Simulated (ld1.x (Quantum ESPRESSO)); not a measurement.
# PBE PAW dataset for Pm (Z = 61), scalar-relativistic all-electron reference.

The input file (ld1.x (Quantum ESPRESSO) 7.5):

```
&input
   title='Pm', zed=61., rel=1, dft='PBE', iswitch=3,
   config='[Xe] 4f5 5d0 6s2 6p0',
   nld=4, rlderiv=3.05, eminld=-11.0, emaxld=5.0, deld=0.04
 /
 &inputp
   pseudotype=3, lpaw=.true., tm=.true., lloc=-2, rcloc=2.45,
   nlcc=.true.,
   which_augfun='BESSEL', rmatch_augfun=0.75,
   file_pseudopw='Pm.UPF', file_wfcaegen='ae.wfc', file_wfcncgen='nc.wfc', file_beta='beta', file_chi='chi', file_wfcusgen='us.wfc'
 /
8
5S  1  0   2.00   0.00  2.25  2.75  0.0
6S  2  0   2.00   0.00  2.25  2.75  0.0
5P  2  1   6.00   0.00  2.25  2.80  0.0
6P  3  1   0.00   0.00  2.25  2.80  0.0
4D  3  2  10.00   0.00  0.95  1.05  0.0
5D  4  2   0.00   0.00  0.95  1.05  0.0
4F  4  3   5.00   0.00  0.85  1.00  0.0
4F  4  3   0.00   0.35  0.85  1.00  0.0
 &test
   configts(1)='4d10 4f5 5s2 5p6 5d0 6s2 6p0'
 /
```

Command:

```bash
ld1.x < Pm.in > Pm.out
```

Output (shortened: banner, matrices, multipoles, cross overlaps and the repeated all-electron block are left out):

```
Program LD1 v.7.5
     --------------------------- All-electron run ----------------------------

     Pm
     scalar relativistic calculation

     atomic number is 61.00
     dft =PBE   lsd =0 sic =0 latt =0  beta=0.20 tr2=1.0E-14
     Exchange-correlation= PBE
                           (   1   4   3   4   0   0   0)
     mesh =1259 r(mesh) = 100.89962 a.u. xmin = -7.00 dx = 0.01250
     1 Ry =  13.60569312 eV, c = 137.03599908

     n l     nl                  e(Ry)          e(Ha)          e(eV)
     1 0     1S 1( 2.00)     -3309.2406     -1654.6203    -45024.5119
     2 0     2S 1( 2.00)      -538.0379      -269.0189     -7320.3782
     2 1     2P 1( 6.00)      -480.4554      -240.2277     -6536.9290
     3 0     3S 1( 2.00)      -117.3281       -58.6640     -1596.3299
     3 1     3P 1( 6.00)       -99.2502       -49.6251     -1350.3677
     4 0     4S 1( 2.00)       -23.3280       -11.6640      -317.3940
     4 1     4P 1( 6.00)       -17.3969        -8.6985      -236.6970
     3 2     3D 1(10.00)       -74.4846       -37.2423     -1013.4152
     5 0     5S 1( 2.00)        -3.0775        -1.5388       -41.8717
     5 1     5P 1( 6.00)        -1.6663        -0.8331       -22.6710
     4 2     4D 1(10.00)        -9.0225        -4.5113      -122.7576
     4 3     4F 1( 5.00)        -0.1582        -0.0791        -2.1523
     5 2     5D 1( 0.00)        -0.1325        -0.0662        -1.8027
     6 0     6S 1( 2.00)        -0.2603        -0.1302        -3.5419
     6 1     6P 1( 0.00)        -0.0897        -0.0448        -1.2198

     final scf error:  5.3E-15 reached in  32 iterations

     Etot =  -20041.139296 Ry,  -10020.569648 Ha, -272673.591103 eV

     Ekin =   21377.325812 Ry,   10688.662906 Ha,  290853.334783 eV
     Encl =  -48731.525912 Ry,  -24365.762956 Ha, -663026.186974 eV
     Eh   =    7770.315099 Ry,    3885.157549 Ha,  105720.522701 eV
     Exc  =    -457.254295 Ry,    -228.627147 Ha,   -6221.261614 eV

     normalization and overlap integrals

     s(1S/1S) =  1.000000  <r> =   0.0232  <r2> =    0.0007  r(max) =   0.0148
     s(2S/2S) =  1.000000  <r> =   0.0990  <r2> =    0.0116  r(max) =   0.0843
     s(2P/2P) =  1.000000  <r> =   0.0871  <r2> =    0.0093  r(max) =   0.0673
     s(3S/3S) =  1.000000  <r> =   0.2605  <r2> =    0.0775  r(max) =   0.2379
     s(3P/3P) =  1.000000  <r> =   0.2588  <r2> =    0.0776  r(max) =   0.2350
     s(4S/4S) =  1.000000  <r> =   0.5929  <r2> =    0.3966  r(max) =   0.5497
     s(4P/4P) =  1.000000  <r> =   0.6278  <r2> =    0.4481  r(max) =   0.5779
     s(3D/3D) =  1.000000  <r> =   0.2362  <r2> =    0.0657  r(max) =   0.1924
     s(5S/5S) =  1.000000  <r> =   1.4405  <r2> =    2.3351  r(max) =   1.2861
     s(5P/5P) =  1.000000  <r> =   1.6938  <r2> =    3.2647  r(max) =   1.4574
     s(4D/4D) =  1.000000  <r> =   0.6882  <r2> =    0.5498  r(max) =   0.6000
     s(4F/4F) =  1.000000  <r> =   1.0687  <r2> =    1.6306  r(max) =   0.6387
     s(5D/5D) =  1.000000  <r> =   3.3295  <r2> =   13.9176  r(max) =   2.2015
     s(6S/6S) =  1.000000  <r> =   4.3769  <r2> =   21.7639  r(max) =   3.7215
     s(6P/6P) =  1.000000  <r> =   6.1009  <r2> =   42.8032  r(max) =   5.0235

     ------------------------ End of All-electron run ------------------------

     --------------------- Generating PAW atomic setup --------------------

      Generating local potential from pseudized AE potential:
      Matching radius rcloc =   2.4500
      Enforcing V''(0)=0 (lloc=-2)

      Local pseudo, rcloc= 2.433 Estimated cut-off energy=     5.48 Ry

      Computing core charge for nlcc:

       r > 0.41 : true rho core
       r < 0.41 : rho core = a sin(br)/r    a=  87.60  b=   5.90

      Integrated core pseudo-charge :  14.36
      Wfc-us  5S rcutus= 2.757  Estimated cut-off energy=     7.58 Ry
      Wfc-us  6S rcutus= 2.757  Estimated cut-off energy=    15.44 Ry
      Wfc-us  5P rcutus= 2.827  Estimated cut-off energy=    10.78 Ry
      Wfc-us  6P rcutus= 2.827  Estimated cut-off energy=    20.08 Ry
      Wfc-us  4D rcutus= 1.040  Estimated cut-off energy=   111.70 Ry
      Wfc-us  5D rcutus= 1.040  Estimated cut-off energy=   192.70 Ry
      Wfc-us  4F rcutus= 0.989  Estimated cut-off energy=   158.98 Ry
      Wfc-us  4F rcutus= 0.989  Estimated cut-off energy=   161.13 Ry

     Required augmentation: BESSEL   radius:    0.750000
     Suggested rho cutoff for augmentation: 273.85 Ry

     Estimated PAW energy = -973.779867 Ryd

     ------------------- End of pseudopotential generation -------------------

     Computing logarithmic derivative in   3.06607
     Computing logarithmic derivative in   3.06607
     Computing the partial wave expansion
     R is outside the sphere for l=    0 j= 0.00
     R is outside the sphere for l=    0 j= 0.00
     R is outside the sphere for l=    1 j= 0.00
     R is outside the sphere for l=    1 j= 0.00
     R is outside the sphere for l=    2 j= 0.00
     R is outside the sphere for l=    2 j= 0.00
     R is outside the sphere for l=    3 j= 0.00
     R is outside the sphere for l=    3 j= 0.00

     ---------------------- Testing the pseudopotential ----------------------

     Pm
     scalar relativistic calculation

     atomic number is 61.00   valence charge is 25.00
     dft = SLA  PW   PBX  PBC   lsd =0 sic =0 latt =0  beta=0.20 tr2=1.0E-14
     mesh =1259 r(mesh) = 100.89962 xmin = -7.00 dx = 0.01250

     n l     nl             e AE (Ry)        e PS (Ry)    De AE-PS (Ry)
     3 2     4D   1(10.00)       -9.02252       -9.02269        0.00017
     4 3     4F   1( 5.00)       -0.15819       -0.15833        0.00015
     1 0     5S   1( 2.00)       -3.07751       -3.07762        0.00011
     2 1     5P   1( 6.00)       -1.66629       -1.66639        0.00011
     4 2     5D   1( 0.00)       -0.13249       -0.13255        0.00005
     2 0     6S   1( 2.00)       -0.26032       -0.26035        0.00002
     3 1     6P   1( 0.00)       -0.08965       -0.08968        0.00002

     eps = 5.9E-15  iter = 15

     Etot =  -20041.139296 Ry,  -10020.569648 Ha, -272673.591103 eV
     Etotps =  -973.779828 Ry,    -486.889914 Ha,  -13248.949510 eV

     Ekin =     860.505678 Ry,     430.252839 Ha,   11707.776183 eV
     Encl =   -1859.607497 Ry,    -929.803749 Ha,  -25301.248939 eV
     Ehrt =     482.575989 Ry,     241.287995 Ha,    6565.780816 eV
     Ecxc =    -457.253997 Ry,    -228.626999 Ha,   -6221.257569 eV
     (Ecc =     -47.904071 Ry,     -23.952036 Ha,    -651.768093 eV)

     ---------------------- End of pseudopotential test ----------------------
```

Generation and configuration tests took about 1.3 s on one core of a shared server CPU.

Transferability test of the new file with ld1.x, input:

```
&input
   title='Pm', zed=61., rel=1, dft='PBE', iswitch=2,
   config='[Xe] 4f5 5d0 6s2 6p0'
 /
 &test
   file_pseudo='Pm.UPF', nconf=8,
   configts(1)='4d10 4f5 5s2 5p6 5d0 6s2 6p0',
   configts(2)='4d10 4f5 5s2 5p6 5d0 6s1 6p0',
   configts(3)='4d10 4f5 5s2 5p6 5d0 6s0 6p0',
   configts(4)='4d10 4f4 5s2 5p6 5d0 6s0 6p0',
   configts(5)='4d10 4f5 5s2 5p6 5d0 6s0 6p1',
   configts(6)='4d10 4f5 5s2 5p6 5d1 6s1 6p0',
   configts(7)='4d10 4f6 5s2 5p6 5d0 6s0 6p0',
   configts(8)='4d10 4f5 5s2 5p6 5d0.5 6s1.5 6p0'
 /
```

```bash
ld1.x < Pm.test.in > Pm.test.out
```

Pseudopotential blocks of its output, shortened (energy terms left out):

```
     ---------------------- Testing the pseudopotential ----------------------

     n l     nl             e AE (Ry)        e PS (Ry)    De AE-PS (Ry)
     3 2     4D   1(10.00)       -9.02252       -9.02269        0.00017
     4 3     4F   1( 5.00)       -0.15819       -0.15833        0.00015
     1 0     5S   1( 2.00)       -3.07751       -3.07762        0.00011
     2 1     5P   1( 6.00)       -1.66629       -1.66639        0.00011
     4 2     5D   1( 0.00)       -0.13249       -0.13255        0.00005
     2 0     6S   1( 2.00)       -0.26032       -0.26035        0.00002
     3 1     6P   1( 0.00)       -0.08965       -0.08968        0.00002

     eps = 5.8E-15  iter = 15

     Etot =  -20041.139296 Ry,  -10020.569648 Ha, -272673.591103 eV
     Etotps =  -973.779828 Ry,    -486.889914 Ha,  -13248.949512 eV

     ---------------------- End of pseudopotential test ----------------------
```

The test run then stopped with an error in new_paw_hamiltonian: “negative rho”.
